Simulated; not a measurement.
Task: Coulomb parameter of the 4f shell of the samarium ion Sm+ in the model configuration [Xe] 4f5 6s1 6p1, as a second difference U = [E(n + 0.5) + E(n - 0.5) - 2 E(n)] / (0.5)^2 with all orbitals relaxed. "Bare": the charge of the atom changes with n. "Screened": the 6p shell takes up the change at fixed total charge, which measures U(4f,4f) + U(6p,6p) - 2 U(4f,6p). All-electron calculation, scalar-relativistic Kohn-Sham, PBE, spin-unpolarised, spherical densities, point nucleus. Program: a radial shooting solver on a logarithmic mesh with Libxc functionals. Estimate both.

Result: U(bare) = 15.801 eV, U(screened by 6p) = 8.486 eV, against the Slater integral F0(4f,4f) = 27.777 eV with frozen orbitals.

Cost: 5 timed runs behind this needed 0.15 to 0.22 s of wall time each (median 0.16 s), on one thread (processor not recorded).
